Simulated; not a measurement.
Reactions of AlCl₂H₆NSi₂, SMILES `[SiH3][N]([SiH3])[Al]([Cl])[Cl]`.

Isolated molecules relaxed with PBE0-D4/def2-TZVP; ΔE leaves out vibrations. CBS: MP2 limit from def2 TZ/QZ plus the TZ coupled-cluster correction, frozen cores. This one scheme is used for every species, atoms too. For atomizations the MP2-based limit and the directly extrapolated one differ by several kJ/mol either way, and by 10 to 25 for some Ge, Se and Sn compounds, so smaller differences from it don't rank the levels. DFT in def2-TZVPP. B3LYP here is the variant with VWN-RPA as its local correlation; programs differ in this. No spin–orbit coupling; open shells (•) take unrestricted orbitals. Spin–orbit coupling would lower the free atoms: a little for Al, Cl, Si. def2 core potentials past Kr. For In, Se outer-core shells are correlated without core-valence functions, so the limit isn't a true one: a few kJ/mol of doubt a bond, and 10 to 20 or more in all where bonds break to atoms. Scalar relativity is left out up to krypton. One conformer a species, not always the lowest.

```csv
reaction,B3LYP-D4 (kJ/mol),CCSD/CBS(def2) (kJ/mol),B2PLYP (kJ/mol),CCSD(T)/CBS(def2) (kJ/mol)
`[SiH3][N]([SiH3])[Al]([Cl])[Cl]` + CH₃OH → `C[O][Al]([Cl])[Cl]` + `[SiH3]N[SiH3]`,-34,-32,-40,-28
`[SiH3][N]([SiH3])[Al]([Cl])[Cl]` + H₂ → `[SiH3][N]([SiH3])[AlH][Cl]` + HCl,136,135,133,138
`[SiH3][N]([SiH3])[Al]([Cl])[Cl]` → `[Cl][Al][Cl]`• + `[SiH3][N][SiH3]`•,451,480,458,490
`[SiH3][N]([SiH3])[Al]([Cl])[Cl]` + `C=CC[SiH2]Cl` → `C=C[CH2][Al]([Cl])[Cl]` + `[SiH3]N([SiH3])[SiH2]Cl`,28,30,30,27
`[SiH3][N]([SiH3])[Al]([Cl])[Cl]` → Al• + 2 Cl• + 6 H• + N• + 2 Si•,3875,3861,3831,3912
`[SiH3][N]([SiH3])[Al]([Cl])[Cl]` + `N#[C][InH2]` → `N#[C][Al]([Cl])[Cl]` + `[SiH3][N]([SiH3])[InH2]`,53,47,49,45
`[SiH3][N]([SiH3])[Al]([Cl])[Cl]` + `C[SeH]` → `C[Se][Al]([Cl])[Cl]` + `[SiH3]N[SiH3]`,-14,-16,-17,-16
`[SiH3][N]([SiH3])[Al]([Cl])[Cl]` + ethylmethylamine → `CC[N](C)[Al]([Cl])[Cl]` + `[SiH3]N[SiH3]`,8,10,7,11
`[SiH3][N]([SiH3])[Al]([Cl])[Cl]` + `BO` → `B[O][Al]([Cl])[Cl]` + `[SiH3]N[SiH3]`,-29,-30,-35,-24
`[SiH3][N]([SiH3])[Al]([Cl])[Cl]` + H₂ → `[Cl][AlH][Cl]` + `[SiH3]N[SiH3]`,80,77,72,84
```

Largest T1 diagnostic: 0.018, for Al•.

Wall times of runs on species here (2 to 15 atoms): PBE0-D4/def2-TZVPP single point (22 runs), 0.05 to 9.5 s each on 2 to 4 threads, plus one NVIDIA H100 GPU for 2 of the runs; B3LYP-D4/def2-TZVPP single point (22 runs), 0.1 to 12 s each on 2 to 4 threads, plus one NVIDIA H100 GPU for 2 of the runs; CCSD(T)/def2-TZVPP single point (22 runs), 0.1 s to 16 min each on 2 to 4 threads, plus one NVIDIA H100 GPU for 3 of the runs; PBE0-D4/def2-TZVP vibrational analysis (21 runs), 0.15 s to 5 min each on 2 to 4 threads, plus one NVIDIA H100 GPU for one of the runs. They ran on various AMD EPYC, Arm Neoverse and Intel Xeon processors (where recorded). Some hosts and some GPUs were shared with other jobs. The program was a development build.
